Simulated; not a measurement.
Species: neutral neptunium. Configuration: [Rn] 5f4 6d1 7s1 7p1 (not the ground configuration). All-electron calculation, scalar-relativistic Kohn-Sham, LDA (Slater exchange, Perdew-Wang correlation), spin-polarised, spherical densities, finite nucleus; open shells are filled with parallel spins first (spin-orbit coupling, left out, can overturn this in heavy ions); Fermi nuclear charge, rms radius 5.7436 fm. Program: a radial shooting solver on a logarithmic mesh with Libxc functionals.

Unscreened Slater integrals over Kohn-Sham orbitals (cm^-1). They are taken over the spin-up orbitals.

integral,value
"F0(7p,7p)",36256
"F2(7p,7p)",19654
"F0(7p,6d)",43424
"F2(7p,6d)",16602
"G1(7p,6d)",11862
"G3(7p,6d)",8364.9
"F0(7p,7s)",41542
"G1(7p,7s)",22216
"F0(7p,5f)",46860
"F2(7p,5f)",7526.0
"G2(7p,5f)",1948.7
"G4(7p,5f)",1721.3
"F0(6d,6d)",65639
"F2(6d,6d)",33681
"F4(6d,6d)",22025
"F0(6d,7s)",56680
"G2(6d,7s)",22574
"F0(6d,5f)",82324
"F2(6d,5f)",26755
"F4(6d,5f)",14318
"G1(6d,5f)",17328
"G3(6d,5f)",12346
"G5(6d,5f)",9124.8
"F0(7s,7s)",51734
"F0(7s,5f)",65088
"G3(7s,5f)",4512.9
"F0(5f,5f)",144500
"F2(5f,5f)",70525
"F4(5f,5f)",45548
"F6(5f,5f)",33251

Derived for the open shells (J is the average intra-shell exchange parameter used in DFT+U). 5f: F4/F2 = 0.646, F6/F2 = 0.471, J = (286 F2 + 195 F4 + 250 F6)/6435 = 5806 cm^-1. 6d: Racah B = F2/49 - 5 F4/441 = 437.7 cm^-1, C = 35 F4/441 = 1748 cm^-1, C/B = 3.99, F4/F2 = 0.654, J = (F2 + F4)/14 = 3979 cm^-1. 7p: J = F2/5 = 3931 cm^-1.

Run time: the run behind this needed 0.31 s on one thread (processor not recorded).
